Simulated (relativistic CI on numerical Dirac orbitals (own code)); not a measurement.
## Line list: Electric-dipole lines, Sg22+

Computed by Dirac-Coulomb-Breit CI, KLI orbitals optimised for each configuration, a model potential for QED, unscaled Slater integrals (own radial code, finite nucleus).

Configuration list (outside the closed core [Xe] 4f14 5d10): 5f4 6s2, 5f6, 5f5 6s, 5f4 6s 6p, 5f3 6s2 6p, 5f5 6p, 5f3 6s 6p2, 5f3 6s2 5g, 5f3 6s2 6d, 5f2 6s2 6p 6d, 5f3 6s2 7s, 5f3 6s2 7d, 5f3 6s2 8s, 5f2 6s2 6p2, 5f2 6s 6p3, 5f 6s2 6p3, 5f 6s2 5g 6p2, 5f 6s2 6p2 6d, 5f 6s2 6p2 7s. Double excitations out of closed p, d and f shells are left out; levels of such configurations are missing from the list, as are those of other unlisted configurations, and high levels can miss mixing partners.

```tsv
λ vac (nm)	Lower	Upper	A (s⁻¹)	log gf	S velocity/length
34.213	5f4 6s2 5I_4 [1]	5f5 6s 3G°_5 [399]	4.30e+07	-2.08	0.32
34.234	5f4 6s2 5I_4 [1]	5f5 6s 3F°_3 [398]	5.72e+08	-1.15	0.57
34.659	5f4 6s2 5I_4 [1]	5f5 6s 3G°_3 [388]	6.10e+07	-2.11	0.63
35.206	5f4 6s2 5I_4 [1]	5f5 6s 3G°_4 [373]	3.93e+07	-2.18	0.42
35.264	5f4 6s2 5I_4 [1]	5f5 6s 5F°_5 [371]	6.95e+08	-0.85	0.26
35.278	5f4 6s2 5I_4 [1]	5f5 6s 3G°_3 [370]	2.97e+07	-2.41	0.64
35.464	5f4 6s2 5I_4 [1]	5f5 6s 5F°_4 [365]	2.80e+07	-2.32	0.40
35.466	5f4 6s2 5I_4 [1]	5f4 6s 6p 7K°_5 [364]	1.34e+09	-0.56	0.25
35.669	5f4 6s2 5I_4 [1]	5f5 6s 3G°_5 [359]	1.28e+08	-1.57	0.30
36.674	5f4 6s2 5I_4 [1]	5f5 6s 3I°_5 [334]	5.55e+07	-1.91	0.33
37.353	5f4 6s2 3F_2 [2]	5f4 6s 6p 5G°_2 [386]	1.54e+08	-1.79	0.53
37.783	5f4 6s2 5I_4 [1]	5f5 6s 3F°_4 [306]	1.71e+07	-2.48	0.46
37.791	5f4 6s2 3F_2 [2]	5f5 6s 3F°_2 [375]	4.32e+07	-2.34	0.66
38.451	5f4 6s2 5I_4 [1]	5f4 6s 6p 7K°_4 [294]	3.80e+08	-1.12	0.34
38.602	5f4 6s2 5I_4 [1]	5f4 6s 6p 7K°_4 [289]	3.05e+08	-1.21	0.32
39.179	5f4 6s2 5I_5 [3]	5f5 6s 5F°_5 [371]	6.99e+07	-1.75	0.39
39.428	5f4 6s2 5I_5 [3]	5f4 6s 6p 7K°_5 [364]	1.14e+08	-1.53	0.35
39.679	5f4 6s2 5I_5 [3]	5f5 6s 3G°_5 [359]	1.98e+07	-2.29	0.53
41.942	5f4 6s2 5I_6 [5]	5f4 6s 6p 7K°_5 [364]	5.71e+07	-1.78	0.33
43.342	5f4 6s2 5I_5 [3]	5f4 6s 6p 7K°_4 [289]	1.81e+07	-2.34	0.21
```

Terms are leading LS components. Brackets give the number of a level in order of energy, since labels repeat. The list gives strong lines, with weight on those to low levels, among the lowest 400 of 8153 levels, so that lines to higher ones, which can be the strongest, are missing. Levels whose partners in the same complex of configurations lie outside the list can be far off, and so can their lines. Rates are taken at the computed energies, electric ones in the length gauge. A velocity-to-length ratio far from 1 marks an uncertain rate.

At this charge transitions that keep the count of f electrons are usually good to a few per cent. Terms inside the open d or f shell come out 10 to 20 % too wide with unscaled integrals. Levels that differ in their count of f electrons can be misplaced by several ten thousand cm⁻¹, since the correlation energy of f electrons is missing or only estimated; rates across such gaps can be off by orders of magnitude.

From the table, what is the radiative lifetime of 5f4 6s 6p 7K°_5?

The listed rates from this level add up to about 1.51e+09 s⁻¹, 99 % of its decay; with all channels τ = 6.56e-10 s.

LS names give the leading component of a level, which can be under half, so a name can repeat, a term be missing and a line seem to break the LS rules.

The calculation behind this took 7.1 s (wall time) on one thread of Intel Xeon 6975P-C (Granite Rapids). The host was shared, so the time is rough.
